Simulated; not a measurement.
Results of a calculation; reference values are marked as such.
Species: Zn III. Configuration: [Ar] 3d10 (the NIST ground configuration). Level of theory: scalar-relativistic Kohn-Sham, LDA (Slater exchange, Perdew-Wang correlation), spin-unpolarised, spherical densities, finite nucleus; Fermi nuclear charge, rms radius 3.9283 fm (a radial shooting solver on a logarithmic mesh with Libxc functionals).

X-ray form factor f0, the Fourier transform of the density (f0(0) = 28):

sin(theta)/lambda (1/angstrom),f0 (electrons)
0.05,27.721
0.1,26.922
0.15,25.700
0.2,24.185
0.25,22.507
0.3,20.773
0.4,17.443
0.5,14.563
0.6,12.245
0.8,9.136
1,7.439
1.25,6.269
1.5,5.457
2,4.043

Timing: the calculation behind this took 0.08 s of wall time on one thread (processor not recorded).
